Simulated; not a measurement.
Correlation energies from several functionals, in hartree. Species: Og [Rn] 5f14 6d10 7s2 7p6; Au+ [Xe] 4f14 5d10; Al9+ [He] 2s2. All-electron calculation, non-relativistic Kohn-Sham, r2SCAN, spin-polarised, spherical densities, point nucleus; meta-GGA in the generalised Kohn-Sham scheme. Program: a radial shooting solver on a logarithmic mesh with Libxc functionals. Every spin shell is full or empty, so the densities are truly spherical. Functionals are evaluated on that one density, not self-consistently.

PW92: Og -12.885; Au+ -8.1754; Al9+ -0.36400
PZ: Og -12.907; Au+ -8.1816; Al9+ -0.36340
LYP: Og -6.5797; Au+ -4.2633; Al9+ -0.13338
P86: Og -8.7862; Au+ -5.4081; Al9+ -0.15835
PW91: Og -8.3917; Au+ -5.1686; Al9+ -0.12908
revTPSS: Og -7.9088; Au+ -4.8572; Al9+ -0.11270
SCAN: Og -7.9012; Au+ -4.8452; Al9+ -0.11076
r2SCAN: Og -7.9053; Au+ -4.8577; Al9+ -0.11115
B95: Og -9.8526; Au+ -5.9672; Al9+ -0.15789

Time and hardware: 3 timed runs behind this needed 0.07 to 0.31 s of wall time each, on one thread (processor not recorded).
